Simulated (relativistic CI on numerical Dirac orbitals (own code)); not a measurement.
What each ingredient does to the levels of Cm95+

Base calculation: Dirac-Coulomb-Breit CI, separate exchange-only KLI orbitals for each configuration, a model potential for QED.

Configurations in the expansion: 1s, 2s, 2p, 3s, 3p, 3d, 4s, 4p, 4d, 4f, 5s, 5p, 5d, 5f, 5g, 6s, 6p, 6d. Levels of other configurations are missing.

Variants: (1) QED terms removed; (2) non-relativistic limit. Shifts of the energy above 1s ²S1/2, in eV, for the lowest level and the first level of each name with at least 55 % of one term (blank where a level changes its place among those of its configuration and J or its character, or is not in the variant):

```csv
Level,Base,Δ(1),Δ(2)
1s ²S1/2,0,0,0
2p ²P°1/2,107766,+294,-13742
2s ²S1/2,107863,+248,-13837
2p ²P°3/2,113384,+295,-19360
3p ²P°1/2,129528,+305,-18088
3s ²S1/2,129556,+291,-18116
3d ²D3/2,131200,+309,-19761
3p ²P°3/2,131204,+305,-19765
3d ²D5/2,131616,+308,-20177
4p ²P°1/2,136889,+307,-19354
4s ²S1/2,136901,+301,-19366
4d ²D3/2,137585,+309,-20050
4p ²P°3/2,137586,+307,-20052
4f ²F°5/2,137762,+309,-20227
4d ²D5/2,137762,+308,-20227
4f ²F°7/2,137845,+309,-20311
5p ²P°1/2,140193,+308,-19837
5s ²S1/2,140198,+305,-19842
5d ²D3/2,140544,+309,-20188
5p ²P°3/2,140544,+308,-20189
5f ²F°5/2,140634,+309,-20278
5d ²D5/2,140635,+309,-20279
```

Time and hardware: 3 timed runs behind this took 0.14 to 0.86 s of wall time each, on one thread (processor not recorded).
